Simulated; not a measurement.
Values are calculated unless marked as measured or tabulated.
Correlation energies from several functionals, in hartree. Species: Bi3+ [Hg]; Rg [Rn] 5f14 6d10 7s1; H 1s1; Am [Rn] 5f7 7s2. Code: a radial shooting solver on a logarithmic mesh with Libxc functionals. Model: non-relativistic Kohn-Sham, exchange-only B88, spin-polarised, spherical densities, point nucleus. Every spin shell is full or empty, so the densities are truly spherical. Functionals are evaluated on that one density, not self-consistently.

functional,Bi3+,Rg,H,Am
PW92,-8.5221,-12.083,-0.021969,-10.014
VWN5,-8.5566,-12.129,-0.021929,-10.053
Wigner,-4.3533,-6.0188,0,-5.0408
Chachiyo,-8.4319,-11.964,-0.021996,-9.9023
PBEsol,-5.6051,-8.1591,-0.0076321,-6.6627
LYP,-4.4172,-6.1959,0,-5.1554
PW91,-5.3782,-7.8450,-0.0062942,-6.3929
TPSS,-5.0092,-7.3389,0,-5.9669
revTPSS,-5.0488,-7.3894,0,-6.0152
SCAN,-5.0381,-7.3992,0,-6.0388
B95,-6.2484,-9.1854,0,-7.4528

Cost: 4 timed runs behind this took 0.12 to 0.55 s of wall time each, on one thread (processor not recorded).
